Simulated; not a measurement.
Polarisability of neutral nitrogen, [He] 2s2 2p3, at imaginary frequency. Calculated with a radial shooting solver on a logarithmic mesh with Libxc functionals: non-relativistic Kohn-Sham, exchange-only LDA, spin-polarised, spherical densities, point nucleus; open shells are filled with parallel spins first. Response by self-consistent Sternheimer equations with the Hartree and adiabatic exchange-only LDA kernel.

| w (hartree) | alpha1(iw) (bohr^3) |
|---|---|
| 0.00266 | 8.908 |
| 0.0143 | 8.898 |
| 0.0360 | 8.848 |
| 0.0697 | 8.688 |
| 0.118 | 8.317 |
| 0.186 | 7.623 |
| 0.280 | 6.565 |
| 0.413 | 5.234 |
| 0.605 | 3.823 |
| 0.892 | 2.534 |
| 1.35 | 1.499 |
| 2.12 | 0.7670 |
| 3.59 | 0.3215 |
| 6.94 | 0.09980 |
| 17.5 | 0.01844 |

Static values: alpha1 = 8.908 bohr^3 (1.320 angstrom^3; uncoupled 10.93). C6 = 31.10, triple-dipole C9 = 196.1 atomic units. One-pole (London) frequency 4 C6 / (3 alpha1^2) = 0.523 hartree, against 0.276 for minus the highest occupied eigenvalue. The dipole shielding factor is 1.000, as the force sum rule N/Z = 1.000 demands. Recommended static value: 7.4 bohr^3 (Schwerdtfeger and Nagle, 2023 table).

Cost: the calculation behind this took 0.23 s (wall time) on one thread (processor not recorded).
